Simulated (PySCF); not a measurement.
## Ionisation energy of At⁺ by level of theory

At⁺ [Xe] 4f14 5d10 6s2 6p4 (3P) → At²⁺ [Xe] 4f14 5d10 6s2 6p3 (4S), as a difference of total energies. All numbers are calculated (PySCF 2.14, scalar relativity through the core potential, in aug-cc-pVTZ-PP with ECP60MDF). Correlated levels: valence: 5s2 5p6 5d10 frozen. The calculations carry no spin-orbit coupling.

```csv
method,ionisation energy (eV)
UHF,16.642
MP2 (valence),17.259
SCS-MP2 (valence),17.317
CCSD (valence),17.381
CCSD(T) (valence),17.405
```

Q: How much does correlation contribute at CCSD(T) (valence)?

A: 17.405 − (16.642) = 0.763 eV, measured against UHF.

Spin-orbit coupling is strong in these open shells (close to jj coupling). The scalar numbers leave it out and a first-order estimate fails, so it can dominate the gap to the real levels.

Errors of the correlated levels include the incompleteness of this basis and the frozen core.

For comparison: 17.88 ± 0.02 eV (semi-empirical (NIST evaluation); NIST Atomic Spectra Database, ionization energies).
